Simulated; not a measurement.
Reactions of C₂H₉GeN (`NC[CH2][GeH3]`).

Isolated molecules relaxed with PBE0-D4/def2-TZVP; ΔE leaves out vibrations. CCSD(T)/CBS adds triple-zeta CCSD(T) − MP2 to the extrapolated MP2 energy (def2 sets, frozen cores). This one scheme is used for every species. Functionals use def2-TZVPP. No spin–orbit coupling; open shells (•) take unrestricted orbitals. For Ge outer-core shells are correlated without core-valence functions, which leaves a few kJ/mol of doubt a bond. Scalar relativity is left out up to krypton. Each species was taken in one conformer, which may not be the lowest.

| reaction | CCSD(T)/CBS(def2) (eV) |
| --- | --- |
| `NC[CH2][GeH3]` → `C[NH][GeH2][CH3]` | -0.43 |
| `NC[CH2][GeH3]` → `C[N](C)[GeH3]` | 0.20 |
| `NC[CH2][GeH3]` → `[CH2][GeH3]`• + `[CH2]N`• | ? |
| `NC[CH2][GeH3]` + H–F → `NCF` + `[CH3][GeH3]` | 0.07 |
| `NC[CH2][GeH3]` + H₂O → `OC[CH2][GeH3]` + NH₃ | 0.12 |
| `NC[CH2][GeH3]` → `CN[CH2][GeH3]` | 0.40 |
| `NC[CH2][GeH3]` → `[CH2]` (triplet) + `N[CH2][GeH3]` | 4.65 |
| `NC[CH2][GeH3]` + NH₃ → `NCCN` + GeH₄ | ? |
| `NC[CH2][GeH3]` + `NC#CO` → `NC#C[O][GeH3]` + `CCN` | -0.49 |
| `NC[CH2][GeH3]` + H₂O → `NCCO` + GeH₄ | ? |

(1) Fill in the missing values. (An estimate is asked.)

Largest T1 diagnostic: 0.016, for `[CH2]N`•.

## Answers

(1) The program gave: `NC[CH2][GeH3]` → `[CH2][GeH3]`• + `[CH2]N`•: +3.79 eV; `NC[CH2][GeH3]` + NH₃ → `NCCN` + GeH₄: +0.62 eV; `NC[CH2][GeH3]` + H₂O → `NCCO` + GeH₄: +0.71 eV.

Wall-clock times of runs on species here (2 to 13 atoms): PBE0-D4/def2-TZVPP single point (20 runs), 0.15 to 7.5 s each; PBE0-D4/def2-TZVP vibrational analysis (16 runs), 0.8 s to 4.9 min each. They ran on 2 to 4 threads of various AMD EPYC, Arm Neoverse and Intel Xeon processors (where recorded). Some hosts were shared with other jobs. The program was a development build.
